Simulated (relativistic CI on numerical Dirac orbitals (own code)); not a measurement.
Bk LXXXVIII: sensitivity of the levels to the model

Base calculation: Dirac-Coulomb-Breit CI, separate exchange-only KLI orbitals for each configuration, model QED (radiative potential, 1s self-energy scaled to tabulated hydrogen-like ionisation energies), unscaled Slater integrals.

Configuration list (outside the closed core 1s2): 2s2.2p6, 2s2.2p5.3s, 2s2.2p5.3p, 2s2.2p5.3d, 2s.2p6.3s, 2s.2p6.3p, 2s.2p6.3d, 2s2.2p5.4s, 2s2.2p5.4p, 2s2.2p5.4d, 2s2.2p5.4f, 2s2.2p4.3s2, 2s2.2p4.3s.3p, 2s2.2p4.3s.3d, 2s2.2p4.3p2, 2s2.2p4.3p.3d. Levels of other configurations are missing.

Variants: (1) P86 correlation estimate; (2) Breit term removed; (3) non-relativistic limit. Shifts of the energy above 2s2.2p6 1S_0, in eV, for the lowest level and the first level of each name with at least 55 % of one term (blank where a level changes its place among those of its configuration and J or its character, or is not in the variant):

```tsv
Level	Base	Δ(1)	Δ(2)	Δ(3)
2s2.2p6 1S_0	0.0	0.0	0.0	0.0
2s2.2p5.3s 3P°_2	14208.3	+1.2	+44.2	+1364.6
2s2.2p5.3s 1P°_1	14221.2	+1.2	+43.2	
2s2.2p5.3p 3D_3	15873.5	+1.2	+48.3	-140.3
2s2.2p5.3p 1P_1	15875.0	+1.2	+46.5	
2s2.2p5.3p 3P_2	15893.7	+1.2	+43.7	
2s2.2p5.3p 1S_0	15979.4	+1.2	+39.1	
2s2.2p5.3d 3P°_0	16099.3	+1.1	+38.8	-169.9
2s2.2p5.3d 3P°_1	16112.2	+1.1	+46.6	-182.8
2s2.2p5.3d 3F°_4	16404.1	+1.1	+58.2	-459.8
2s2.2p5.3d 3D°_3	16429.6	+1.1	+53.5	
2s2.2p5.3d 1P°_1	16467.2	+1.1	+56.2	
2s2.2p5.3s 3P°_0	19304.8	+1.2	+95.1	-3731.9
2s2.2p5.3s 3P°_1	19307.7	+1.2	+98.9	
2s2.2p5.3p 3D_1	19527.5	+1.2	+89.0	
2s2.2p5.3p 3P_0	19609.9	+1.2	+80.4	
2s.2p6.3s 3S_1	20063.7	+1.3	+49.8	-3967.4
2s.2p6.3s 1S_0	20123.4	+1.3	+45.3	-3996.1
2s.2p6.3p 3P°_1	20300.6	+1.3	+39.5	-4042.5
2s.2p6.3p 3P°_0	20303.8	+1.3	+32.4	-4045.7
2s2.2p5.4s 3P°_2	20732.5	+1.4	+53.3	+274.1
2s2.2p5.4s 1P°_1	20737.3	+1.4	+52.8
```

At this charge energies of transitions that change n are usually good to better than 1 %, and those within a shell (Δn = 0) to a few per cent.

Ionisation energy from the two ground configurations alone: base 28368.9 eV; Breit term removed 28429.6 eV. The NIST ASD value (theoretical) is 28380 eV.

LS names give the leading component of a level, which can be under half, so a name can repeat, a term be missing and a line seem to break the LS rules.

Time and hardware: 4 timed runs behind this took 0.19 to 0.49 s of wall time each, on one thread (processor not recorded).
